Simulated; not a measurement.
Consider the redistribution: `F[SiH](Cl)[NH][GeH3]` + `O[SiH](F)C[SiH3]` → `F[SiH](Cl)C[SiH3]` + `O[SiH](F)[NH][GeH3]`.

Isolated molecules relaxed with PBE0-D4/def2-TZVP; ΔE leaves out vibrations. CCSD(T)/CBS adds triple-zeta CCSD(T) − MP2 to the extrapolated MP2 energy (def2 sets, frozen cores). DFT in def2-TZVPP. For Ge outer-core shells are correlated without core-valence functions, which leaves a few kJ/mol of doubt a bond. Scalar relativity is left out up to krypton. One conformer a species, not always the lowest.

`F[SiH](Cl)[NH][GeH3]`:

Z-matrix (Å, degrees):
```
Si
Cl 1 2.043
N 1 1.686 2 109.5
F 1 1.593 2 105.5 3 122.4
H 1 1.472 2 111.0 3 -122.6
Ge 3 1.849 1 127.2 2 -154.6
H 3 1.010 1 117.2 2 33.1
H 6 1.533 3 105.9 1 9.2
H 6 1.537 3 110.0 1 -110.7
H 6 1.536 3 108.8 1 128.9
```

`O[SiH](F)C[SiH3]`:

Cartesian coordinates in Å:
```
O 0.434 -2.535 0.895
Si -0.335 -1.306 0.144
F -0.410 -1.598 -1.428
C 0.507 0.330 0.351
Si -0.316 1.776 -0.519
H 1.367 -2.674 0.727
H -1.711 -1.320 0.676
H 0.557 0.550 1.424
H 1.540 0.256 -0.010
H 0.332 3.054 -0.122
H -1.755 1.844 -0.146
H -0.211 1.623 -1.992
```

`F[SiH](Cl)C[SiH3]`:

```xyz
11

F     2.039    0.637    0.888
Si    0.608    1.278    0.603
Cl    0.922    3.168   -0.114
C    -0.290    0.247   -0.631
Si   -0.487   -1.565   -0.166
H    -0.098    1.396    1.894
H     0.226    0.315   -1.594
H    -1.285    0.685   -0.767
H     0.833   -2.243   -0.173
H    -1.078   -1.676    1.194
H    -1.389   -2.241   -1.134
```

`O[SiH](F)[NH][GeH3]`:

Z-matrix (Å, degrees):
```
Si
F 1 1.597
N 1 1.698 2 106.8
O 1 1.631 2 112.3 3 120.6
H 1 1.473 2 106.5 3 -125.2
Ge 3 1.845 1 127.1 2 155.9
H 3 1.009 1 117.9 2 -32.2
H 4 0.959 1 118.1 2 -65.4
H 6 1.539 3 109.8 1 -70.6
H 6 1.537 3 110.1 1 49.7
H 6 1.535 3 106.5 1 170.0
```

| level | ΔE (kcal/mol) |
| --- | --- |
| B2PLYP | -0.5 |
| r2SCAN | -0.8 |

(1) What does CCSD(T)/CBS give? (Estimate.)

Largest T1 diagnostic among the species: 0.012.

Results:

(1) The program gave: -0.6 kcal/mol. The listed levels differ from it by 0.1, -0.2 kcal/mol.

CCSD(T)/CBS has its own doubt, a few kJ/mol and more with outer-core shells, so smaller differences from it don't rank the levels.

Wall times of runs on species here (10 to 12 atoms): PBE0-D4/def2-TZVPP single point (4 runs), 4.2 to 13 s each on 2 to 4 threads; PBE0-D4/def2-TZVP relaxation (4 runs), 28 to 76 s each on 2 to 4 threads, plus one NVIDIA H100 GPU for one of the runs; PBE0-D4/def2-TZVP vibrational analysis, 2 min on one NVIDIA H100 GPU, with 2 threads; CCSD(T)/def2-TZVPP single point (4 runs), 7.5 s to 6.2 min each on 2 to 4 threads, plus one NVIDIA H100 GPU for one of the runs. They ran on AMD EPYC 7R13 or Arm Neoverse V1. The hosts and some GPUs were shared with other jobs. The program was a development build.
